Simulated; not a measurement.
Problem. These are the eigenvalues of the occupied orbitals of an atom or ion with whole-number occupations (hartree). Calculated with a radial shooting solver on a logarithmic mesh with Libxc functionals: scalar-relativistic Kohn-Sham, XLYP, spin-polarised, spherical densities, point nucleus.

1s up: -4382.451
1s down: -4382.451
2s up: -823.0018
2s down: -823.0009
2p up: -680.6085
2p down: -680.6077
3s up: -208.7211
3s down: -208.7070
3p up: -169.3281
3p down: -169.3134
3d up: -135.8640
3d down: -135.8523
4s up: -53.71917
4s down: -53.70933
4p up: -40.86555
4p down: -40.85729
4d up: -28.17331
4d down: -28.16425
4f up: -14.79297
4f down: -14.77888
5s up: -12.21094
5s down: -12.16328
5p up: -8.22285
5p down: -8.15996
5d up: -4.08819
5d down: -4.00987
6s up: -2.08656
6s down: -2.00100
6p up: -1.12606
6p down: -1.05323
5f up: -0.40441
7s up: -0.36098
6d up: -0.30394

Which element is it, and in what charge state? The configuration may be excited. Open shells, if any, are filled with parallel spins first.

Solution. Z = 93, neptunium, charge +1: Np+ in [Rn] 5f4 6d1 7s1. The list shows which subshells hold electrons but not how many an open one holds; the 1s level, -4382.5 hartree, gives Z - s = 93.6 by -(Z - s)^2/2, which with screening and relativity narrows Z to a few neighbours, and the depths of the outer levels then fix element, charge and occupations together.

Cost: the calculation behind this took 0.41 s (wall time) on one thread (processor not recorded).
